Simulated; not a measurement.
## Nudged elastic band run: C2H4Al2O

input.yaml

```yaml
crystal:
  periodic: [false, false, false]
  atoms:
    - { symbol: C, position_ang: [1.596338, 0.342944, -0.520572] }
    - { symbol: C, position_ang: [0.670476, -0.428501, 0.0752] }
    - { symbol: Al, position_ang: [-0.421407, -2.031367, 0.1399] }
    - { symbol: Al, position_ang: [-1.199145, 0.22918, 0.491196] }
    - { symbol: O, position_ang: [-1.786995, 1.828157, 0.376745] }
    - { symbol: H, position_ang: [1.845754, 1.355659, -0.169118] }
    - { symbol: H, position_ang: [2.164909, 0.015465, -1.405914] }
    - { symbol: H, position_ang: [-0.082423, -3.462536, 0.749765] }
    - { symbol: H, position_ang: [-2.698908, 2.1047, 0.245699] }
basis:
  gaussian: { orbitals: def2-SVP }
hamiltonian:
  xc: b3lyp
neb:
  order_check: false
  images: 5
  f_tol: 0.03
  max_iterations: 60
  final_atoms:
    - { symbol: C, position_ang: [1.58114195, 0.33318491, -0.57768702] }
    - { symbol: C, position_ang: [0.54574845, -0.48445806, -0.31997572] }
    - { symbol: Al, position_ang: [-0.25850768, -1.9527651, 0.6616708] }
    - { symbol: Al, position_ang: [-1.28287292, 0.19278894, 0.23009172] }
    - { symbol: O, position_ang: [-1.83811037, 1.80716844, 0.22718548] }
    - { symbol: H, position_ang: [1.5082162, 1.19284828, -1.26114156] }
    - { symbol: H, position_ang: [2.57266444, 0.20222354, -0.1154351] }
    - { symbol: H, position_ang: [-0.20109441, -3.51663022, 0.36675462] }
    - { symbol: H, position_ang: [-2.53858666, 2.17934027, 0.77143778] }
  initial_path:
    images:
      - { positions_ang: [[1.596338, 0.342944, -0.520572], [0.670476, -0.428501, 0.0752], [-0.421407, -2.031367, 0.1399], [-1.199145, 0.22918, 0.491196], [-1.786995, 1.828157, 0.376745], [1.845754, 1.355659, -0.169118], [2.164909, 0.015465, -1.405914], [-0.082423, -3.462536, 0.749765], [-2.698908, 2.1047, 0.245699]] }
      - { positions_ang: [[1.74239798, 0.31306462, -0.55656671], [0.70656023, -0.31177977, -0.02777586], [-0.44004137, -1.88994063, 0.19257087], [-1.14242667, 0.31958584, 0.42439927], [-1.98263586, 1.81178616, 0.42637588], [1.96353581, 1.35792429, -0.38894542], [2.37254085, -0.13746055, -1.2039657], [-0.27915136, -3.35739591, 0.68653887], [-2.85218062, 1.84791695, 0.4302698]] }
      - { positions_ang: [[1.88845797, 0.28318524, -0.59256142], [0.74264445, -0.19505854, -0.13075171], [-0.45867575, -1.74851425, 0.24524173], [-1.08570834, 0.40999167, 0.35760253], [-2.17827672, 1.79541531, 0.47600677], [2.08131763, 1.36018958, -0.60877283], [2.58017271, -0.2903861, -1.00201741], [-0.47587972, -3.25225582, 0.62331275], [-3.00545323, 1.59113391, 0.61484059]] }
      - { positions_ang: [[2.03451795, 0.25330586, -0.62855614], [0.77872868, -0.07833731, -0.23372757], [-0.47731012, -1.60708788, 0.2979126], [-1.02899001, 0.50039751, 0.2908058], [-2.37391758, 1.77904447, 0.52563765], [2.19909944, 1.36245487, -0.82860025], [2.78780456, -0.44331165, -0.80006911], [-0.67260807, -3.14711572, 0.56008662], [-3.15872585, 1.33435086, 0.79941139]] }
      - { positions_ang: [[1.88339262, 0.27993221, -0.61159977], [0.70106861, -0.21371089, -0.26247695], [-0.40437598, -1.72231362, 0.41916533], [-1.11361765, 0.39786132, 0.27056777], [-2.19531518, 1.78841913, 0.42615359], [1.96880503, 1.30591934, -0.97278069], [2.71609119, -0.22813326, -0.57185777], [-0.51543685, -3.27028722, 0.49564262], [-2.95201279, 1.616014, 0.79008685]] }
      - { positions_ang: [[1.73226729, 0.30655856, -0.59464339], [0.62340853, -0.34908448, -0.29122633], [-0.33144183, -1.83753936, 0.54041807], [-1.19824528, 0.29532513, 0.25032975], [-2.01671277, 1.79779378, 0.32666954], [1.73851061, 1.24938381, -1.11696112], [2.64437781, -0.01295486, -0.34364644], [-0.35826563, -3.39345872, 0.43119862], [-2.74529972, 1.89767713, 0.78076231]] }
      - { positions_ang: [[1.58114195, 0.33318491, -0.57768702], [0.54574845, -0.48445806, -0.31997572], [-0.25850768, -1.9527651, 0.6616708], [-1.28287292, 0.19278894, 0.23009172], [-1.83811037, 1.80716844, 0.22718548], [1.5082162, 1.19284828, -1.26114156], [2.57266444, 0.20222354, -0.1154351], [-0.20109441, -3.51663022, 0.36675462], [-2.53858666, 2.17934027, 0.77143778]] }
```

Launched with:

```bash
$ dft run input.yaml --threads 2 --pin off --max-ram 3072MiB --backend cpu --events-out ev --progress --plain --runs-dir out
```

Output, in part (warnings, iteration lines, the closing report on the highest movable image, with atoms numbered from 0):

```
NEB end point (image 0): max|allowed force component| = 8.617e-3 eV/Å (the criterion of neb.relax_end_points is 1.000e-2)
NEB end point (image 6): max|allowed force component| = 1.618e-2 eV/Å (the criterion of neb.relax_end_points is 1.000e-2)
NEB iter   1: max|band force component| = 8.325e0 eV/Å  barrier→ = 1.1768 eV  barrier← = 1.1768 eV  Δτ_max = 0.1964 Å  (202 SCF iters)
NEB iter   2: max|band force component| = 1.755e0 eV/Å  barrier→ = 0.4263 eV  barrier← = 0.4263 eV  Δτ_max = 0.2000 Å  (159 SCF iters)
NEB iter   3: max|band force component| = 1.731e0 eV/Å  barrier→ = 0.3548 eV  barrier← = 0.3548 eV  Δτ_max = 0.1001 Å  (155 SCF iters)
NEB iter   4: max|band force component| = 6.048e-1 eV/Å  barrier→ = 0.1348 eV  barrier← = 0.1348 eV  Δτ_max = 0.1453 Å  (153 SCF iters)
NEB iter   5: max|band force component| = 4.253e-1 eV/Å  barrier→ = 0.0848 eV  barrier← = 0.0848 eV  CI = image 3  Δτ_max = 0.1199 Å  (156 SCF iters)
NEB iter   6: max|band force component| = 4.412e-1 eV/Å  barrier→ = 0.0584 eV  barrier← = 0.0584 eV  CI = image 3  Δτ_max = 0.0605 Å  (156 SCF iters)
NEB iter   7: max|band force component| = 3.417e-1 eV/Å  barrier→ = 0.0446 eV  barrier← = 0.0445 eV  CI = image 3  Δτ_max = 0.1202 Å  (154 SCF iters)
NEB iter   8: max|band force component| = 1.803e-1 eV/Å  barrier→ = 0.0260 eV  barrier← = 0.0260 eV  CI = image 3  Δτ_max = 0.0341 Å  (157 SCF iters)
NEB iter   9: max|band force component| = 6.305e-2 eV/Å  barrier→ = 0.0221 eV  barrier← = 0.0221 eV  CI = image 3  Δτ_max = 0.0278 Å  (155 SCF iters)
NEB iter  10: max|band force component| = 4.071e-2 eV/Å  barrier→ = 0.0214 eV  barrier← = 0.0214 eV  CI = image 3  Δτ_max = 0.0753 Å  (158 SCF iters)
NEB iter  11: max|band force component| = 2.086e-1 eV/Å  barrier→ = 0.0238 eV  barrier← = 0.0238 eV  CI = image 3  Δτ_max = 0.0379 Å  (156 SCF iters)
NEB iter  12: max|band force component| = 3.404e-1 eV/Å  barrier→ = 0.0215 eV  barrier← = 0.0215 eV  CI = image 3  Δτ_max = 0.0189 Å  (153 SCF iters)
NEB iter  13: max|band force component| = 1.597e-1 eV/Å  barrier→ = 0.0214 eV  barrier← = 0.0214 eV  CI = image 3  Δτ_max = 0.0189 Å  (151 SCF iters)
NEB iter  14: max|band force component| = 1.143e-1 eV/Å  barrier→ = 0.0214 eV  barrier← = 0.0214 eV  CI = image 3  Δτ_max = 0.0095 Å  (151 SCF iters)
NEB iter  15: max|band force component| = 5.986e-2 eV/Å  barrier→ = 0.0214 eV  barrier← = 0.0214 eV  CI = image 3  Δτ_max = 0.0189 Å  (148 SCF iters)
NEB iter  16: max|band force component| = 4.869e-2 eV/Å  barrier→ = 0.0214 eV  barrier← = 0.0214 eV  CI = image 3  Δτ_max = 0.0112 Å  (155 SCF iters)
NEB iter  17: max|band force component| = 3.772e-2 eV/Å  barrier→ = 0.0214 eV  barrier← = 0.0214 eV  CI = image 3  Δτ_max = 0.0189 Å  (134 SCF iters)
NEB iter  18: max|band force component| = 2.897e-2 eV/Å  barrier→ = 0.0214 eV  barrier← = 0.0214 eV  CI = image 3  Δτ_max = 0.0000 Å  (278 SCF iters)
Total energy: -17372.71059825 eV, -638.4353388396 hartree
Atom 0 at     1.759052     0.240470    -0.564142 Å, force    -0.000832     0.000150    -0.001756 eV/Å
Atom 1 at     0.538736    -0.160692    -0.153354 Å, force     0.001028     0.000714     0.002396 eV/Å
Atom 2 at    -0.397499    -1.869948     0.336735 Å, force    -0.000128    -0.000345    -0.001337 eV/Å
Atom 3 at    -1.265167     0.433302     0.338409 Å, force    -0.000388     0.000055    -0.000350 eV/Å
Atom 4 at    -2.136478     1.899427     0.433956 Å, force     0.000323    -0.000031     0.000002 eV/Å
Atom 5 at     2.009199     1.295425    -0.757916 Å, force    -0.000048    -0.000267     0.000515 eV/Å
Atom 6 at     2.591317    -0.461562    -0.734438 Å, force     0.000273    -0.000287    -0.000108 eV/Å
Atom 7 at     0.044452    -3.408339     0.373856 Å, force     0.000010     0.000049     0.000636 eV/Å
Atom 8 at    -3.055012     1.985619     0.709794 Å, force    -0.000238    -0.000039     0.000003 eV/Å
Dipole moment:    -0.095022     0.013646     0.031231 e Å
```

It converged. A vibrational analysis at the climbing image gives one clearly imaginary mode, 87i cm⁻¹: a first-order saddle point.

Final band (atoms are numbered from 1 in the order of the input):

```tsv
image	path coordinate (Å)	energy (eV)	angle H8–Al3–Al4 (°)
0	0.00	0.000	149
1	0.54	0.008	156
2	1.08	0.014	167
3	1.61	0.021	175
4	2.15	0.014	167
5	2.70	0.008	156
6	3.24	0.000	149
```

Time of the run: 2.7 min on 2 threads of Intel(R) Xeon(R) Platinum 8488C (Sapphire Rapids) (shared host), peak memory 0.22 GiB.
